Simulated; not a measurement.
Reactions of CH6BClSSi, SMILES `BS[SiH](C)Cl`.

Calculated with an electronic-structure code (gas phase, PBE0-D4/def2-TZVP geometries, no zero-point term in ΔE). CBS: MP2 limit from def2 TZ/QZ plus the TZ coupled-cluster correction, frozen cores. This one scheme is used for every species. DFT in def2-TZVPP. def2 core potentials past Kr. For Br, Ga, I outer-core shells are correlated without core-valence functions, which leaves a few kJ/mol of doubt a bond. Scalar relativity is left out up to krypton. Each species was taken in one conformer, which may not be the lowest.

```tsv
reaction	CCSD(T)/CBS(def2) (kJ/mol)
`BS[SiH](C)Cl` + `[SH][GaH][Cl]` → `C[SiH](S)Cl` + `B[S][GaH][Cl]`	6
`BS[SiH](C)Cl` + `CC(C)F` → `BS[SiH2]C` + `CC(F)CCl`	170
`BS[SiH](C)Cl` + `C[SiH2]S[SiH3]` → `C[SiH2]S[SiH](C)Cl` + `BS[SiH3]`	-4
`BS[SiH](C)Cl` + `C[NH][ZnH]` → `B[N](C)[ZnH]` + `C[SiH](S)Cl`	-71
`BS[SiH](C)Cl` + `C1=CC1` → `BC1=CC1` + `C[SiH](S)Cl`	32
`BS[SiH](C)Cl` + `BI` → `C[SiH](Cl)I` + `BSB`	?
`BS[SiH](C)Cl` + `C[SiH](F)P` → `BP[SiH](C)F` + `C[SiH](S)Cl`	47
`BS[SiH](C)Cl` + `OC(O)Br` → `C[SiH](Cl)Br` + `BSC(O)O`	?
`BS[SiH](C)Cl` + `CC(O)F` → `BOC(C)F` + `C[SiH](S)Cl`	-43
`BS[SiH](C)Cl` + H₂S → `C[SiH](S)Cl` + `BS`	?
```

(1) Fill in the missing values. (An estimate is asked.)

Largest T1 diagnostic: 0.016, for `B[N](C)[ZnH]`.

Answers

(1) Computed: `BS[SiH](C)Cl` + `BI` → `C[SiH](Cl)I` + `BSB`: -26.7 kJ/mol; `BS[SiH](C)Cl` + `OC(O)Br` → `C[SiH](Cl)Br` + `BSC(O)O`: -46.9 kJ/mol; `BS[SiH](C)Cl` + H₂S → `C[SiH](S)Cl` + `BS`: -5.8 kJ/mol.

Wall-clock times of runs on species here (3 to 15 atoms): PBE0-D4/def2-TZVPP single point (26 runs), 0.25 to 10 s each on 2 to 4 threads, plus one NVIDIA H100 GPU for one of the runs; PBE0-D4/def2-TZVP vibrational analysis (21 runs), 2.9 s to 3.9 min each on 2 to 4 threads. They ran on various AMD EPYC, Arm Neoverse and Intel Xeon processors (where recorded). Some hosts and some GPUs were shared, so the times are rough. The program was a development build.
